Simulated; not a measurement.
The numbers below are computed, except where a source is named.
All-electron atom: Pa4+ in [Hg] 5f1 6p5.5 7s0.5 (fractional occupations, a model configuration).

Code: a radial shooting solver on a logarithmic mesh with Libxc functionals. Model: scalar-relativistic Kohn-Sham, BLYP, spin-polarised, spherical densities, point nucleus; open shells are filled with parallel spins first (spin-orbit coupling, left out, can overturn this in heavy ions).

Energy parts (eV):
| part | energy |
|---|---|
| total | -740264.56 |
| kinetic | 867862.71 |
| electron-nucleus | -1868054.30 |
| Hartree | 272514.27 |
| exchange-correlation | -12587.24 |

Orbitals (lengths in bohr, moments of r in powers of bohr; <r^-3> diverges for s and p1/2):
orbital  occ.  eigenvalue (eV)  <r^-3>
1s up       1        -113104.7       -
1s down     1        -113104.7       -
2s up       1        -21092.05       -
2s down     1        -21092.03       -
2p up       3        -17583.45   45390
2p down     3        -17583.43   45390
3s up       1        -5334.937       -
3s down     1        -5334.827       -
3p up       3        -4358.792   10960
3p down     3        -4358.677   10960
3d up       5        -3500.437    1229
3d down     5        -3500.345    1229
4s up       1        -1379.173       -
4s down     1        -1379.080       -
4p up       3        -1060.336    2864
4p down     3        -1060.252    2864
4d up       5        -735.5111   291.9
4d down     5        -735.4201   291.9
4f up       7        -389.4451   64.76
4f down     7        -389.3196   64.76
5s up       1        -335.1237       -
5s down     1        -334.7349       -
5p up       3        -237.2034   667.9
5p down     3        -236.7012   669.3
5d up       5        -133.1099   55.17
5d down     5        -132.4467   55.39
5f up       1         -40.1703   5.713
5f down     0         -39.2711   5.747
6s up       1         -83.6083       -
6s down     1         -82.6069       -
6p up       3         -58.5661   123.3
6p down   2.5         -57.6182   122.5
7s up     0.5         -31.1951       -
7s down     0         -30.6909       -

The highest occupied level is 7s up at -31.195 eV. The configuration is held as typed, so some empty levels lie below it. The density falls to 0.001 e/bohr^3 at r = 3.84 bohr.

The run behind this took 0.42 s of wall time on one thread (processor not recorded).
